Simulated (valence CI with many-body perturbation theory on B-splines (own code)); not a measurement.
**Which ion has this spectrum?**

A relativistic CI+MBPT calculation for an atom or ion with 24 electrons gives these levels (cm⁻¹):

```tsv
J	Parity	E	g
4	even	0	1.21
2	even	88243	1.22
0	even	299483	
3	even	1366140	1.30
4	even	1367000	1.18
1	even	1420941	1.21
6	even	1437732	1.09
5	even	1443040	1.12
2	even	1526346	1.00
3	even	1540908	1.06
0	even	1628744	
4	even	1688993	1.04
1	even	1705954	1.27
3	even	1710464	1.05
```

The energies are calculated, and their last digits are not significant.

**Question.** Which is it?
A. Th66+
B. Ac65+
C. Np69+
D. Pa67+

**Answer.** A. Th66+, ground level (3d3/2^4 3d5/2^2) J=4.

Run time: the run behind this took 2.8 min (wall time) on one thread of Intel Xeon at 2.3 GHz. The host was shared with other jobs.
